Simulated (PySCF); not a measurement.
## Calculated NMR parameters of CCCOC(=O)C(=O)O[SiH3]

```yaml
Formula: C5H10O4Si
SMILES: CCCOC(=O)C(=O)O[SiH3]
Point_group_of_the_computed_structure: C1
Degrees_of_unsaturation: 2
Carbon_signals: 5
Proton_signals: 4
```

Structure with atom numbers: `[CH3:1][CH2:2][CH2:3][O:4][C:5](=[O:6])[C:7](=[O:8])[O:9][SiH3:10]`. Each H is labelled by its parent atom.

A single conformation, relativity neglected, no solvent model, fast rotation and ring inversion assumed for equivalent nuclei. Geometry: GFN2-xTB; shieldings: GIAO PBE0/pcSseg-1; PySCF.

Scale: 1H, 13C, 29Si vs TMS; 17O vs H2O (reference shieldings calculated alike).

| carbon | δC, type | δH (multiplicity) | HMBC from (2–3 bonds) | span of the C tensor (ppm) |
| --- | --- | --- | --- | --- |
| C1 | 11.1, CH3 | 0.99 (t) | H(C3), H(C2) | 20 |
| C2 | 25.7, CH2 | 1.76 (m) | H(C3), H(C1) | 32 |
| C3 | 70.5, CH2 | 4.39 (t) | H(C2), H(C1) | 88 |
| C5 | 166.1, C | – | H(C3) | 160 |
| C7 | 165.2, C | – | H(Si10) | 158 |

Other nuclei:
```json
{"atoms": "H(Si10)", "nucleus": "1H", "environment": "hydrogen on a silicon bonded to O", "δ (ppm)": "4.93", "σ (ppm)": "26.79"}
{"atoms": "Si10", "nucleus": "29Si", "environment": "silicon bonded to O, 3 H", "δ (ppm)": "-36.3", "σ (ppm)": "385.4"}
{"atoms": "O8", "nucleus": "17O", "environment": "carbonyl oxygen", "δ (ppm)": "449.5", "σ (ppm)": "-113.4"}
{"atoms": "O6", "nucleus": "17O", "environment": "ester carbonyl oxygen", "δ (ppm)": "428.0", "σ (ppm)": "-91.9"}
{"atoms": "O4", "nucleus": "17O", "environment": "ester alkoxy oxygen", "δ (ppm)": "220.6", "σ (ppm)": "115.5"}
{"atoms": "O9", "nucleus": "17O", "environment": "oxygen bonded to C, Si", "δ (ppm)": "184.7", "σ (ppm)": "151.4"}
```

- Carbon types of the structure: 2 × C, 2 × CH2, 1 × CH3, leaving 3 H on heteroatoms.
- δC 166.1: ester carbonyl carbon; it is a carbonyl in resonance with an O or N lone pair, the region of acids, esters and amides.
- δC 165.2: carbonyl carbon.
- δC 70.5: sp3 CH2 bonded to O; the inductive effect lowers its shielding.
- δC 11.1: methyl carbon; a saturated carbon with 1 carbon neighbour and no heteroatom attached.
- δH 0.99: hydrogen on a methyl carbon; far from electronegative atoms and π systems.

Shifts are as computed. Against solution values, carbons near 30 ppm lie about +3 ppm off and those near 130 ppm about +5 ppm. Of 1211 compounds with measured shifts, 218 miss one by over three times the rms of a fit or turn the order of signals round; such compounds aren't used in these exercises. Unscaled 17O shifts of doubly bonded oxygen tend to come out too high, by tens of ppm or more. Experimental scales use liquid or dissolved standards, which lie at an offset from isolated H2O (liquid H2O: subtract about 36 ppm). Multiplicities follow the n + 1 count of equivalent neighbours, as no J values were calculated; m marks all less simple cases, F and P coupling included.

Run time: the PBE0/pcSseg-1 NMR shielding run behind this (20 atoms in its input) needed 90 s on one thread (processor not recorded).
